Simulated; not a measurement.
Isolated molecules relaxed with PBE0-D4/def2-TZVP; ΔE leaves out vibrations. CBS: MP2 limit from def2 TZ/QZ plus the TZ coupled-cluster correction, frozen cores. DFT in def2-TZVPP. B3LYP here is the variant with VWN-RPA as its local correlation; programs differ in this. def2 core potentials past Kr. For Sb outer-core shells are correlated without core-valence functions, which leaves a few kJ/mol of doubt a bond. One conformer a species, not always the lowest.

`[OH][SbH][CH2][SiH3]` + `O[SiH2]O` → `O[SiH2]OC[SiH3]` + `[OH][SbH2]`  (substitution at a C–Sb bond)

| level | ΔE (kcal/mol) | difference from CCSD(T)/CBS |
| --- | --- | --- |
| PBE-D4 | 26.4 | -3.3 |
| r2SCAN-D4 | 27.2 | -2.5 |
| PBE0-D4 | 26.9 | -2.8 |
| B3LYP-D4 | 25.5 | -4.2 |
| ωB97X-V | 25.8 | -3.9 |
| ωB97M-V | 27.1 | -2.6 |
| B2PLYP | 26.9 | -2.8 |
| PBE | 25.8 | -3.9 |
| r2SCAN | 27.2 | -2.5 |
| PBE0 | 26.4 | -3.3 |
| B3LYP | 24.4 | -5.3 |
| HF/def2-TZVPP | 23.2 | -6.5 |
| MP2/def2-TZVPP | 31.7 | 2.0 |
| SCS-MP2/def2-TZVPP | 29.2 | -0.5 |
| CCSD/def2-TZVPP | 27.6 | -2.1 |
| CCSD(T)/def2-TZVPP | 28.3 | -1.4 |
| HF/def2-QZVPP | 23.0 | -6.7 |
| MP2/def2-QZVPP | 32.4 | 2.7 |
| SCS-MP2/def2-QZVPP | 29.9 | 0.2 |
| HF/CBS(def2) | 23.0 | -6.7 |
| MP2/CBS(def2) | 33.1 | 3.4 |
| CCSD/CBS(def2) | 29.0 | -0.7 |
| CCSD(T)/CBS | 29.7 | 0 |

Largest T1 diagnostic among the species: 0.014.

In def2-TZVPP, CCSD(T) changes the Hartree–Fock value by +5.1 kcal/mol (the triples alone add +0.7 kcal/mol) and MP2 changes it by +8.5 kcal/mol. The D4 term adds +1.1 kcal/mol with B3LYP and +0.5 kcal/mol with PBE0; it sums over pairs of atoms, weighted by their polarisabilities, and B3LYP, whose exchange is more repulsive, gets the larger term.

CCSD(T)/CBS has its own doubt, a few kJ/mol and more with outer-core shells, so smaller differences from it don't rank the levels.

Wall times of runs on species here (5 to 13 atoms): PBE-D4/def2-TZVPP single point (4 runs), 0.95 to 3.1 s each; B3LYP-D4/def2-TZVPP single point (4 runs), 1.3 to 6.5 s each; B97M-V/def2-TZVPP single point (3 runs), 3.2 to 10 s each; wB97M-V/def2-TZVPP single point (4 runs), 3.8 to 15 s each; PBE0-D4/def2-TZVP vibrational analysis (3 runs), 27 s to 2.9 min each; CCSD(T)/def2-TZVPP single point (4 runs), 11 s to 4.5 min each. They ran on 2 to 4 threads of Arm Neoverse V1. The hosts were shared, and the program was a development build.
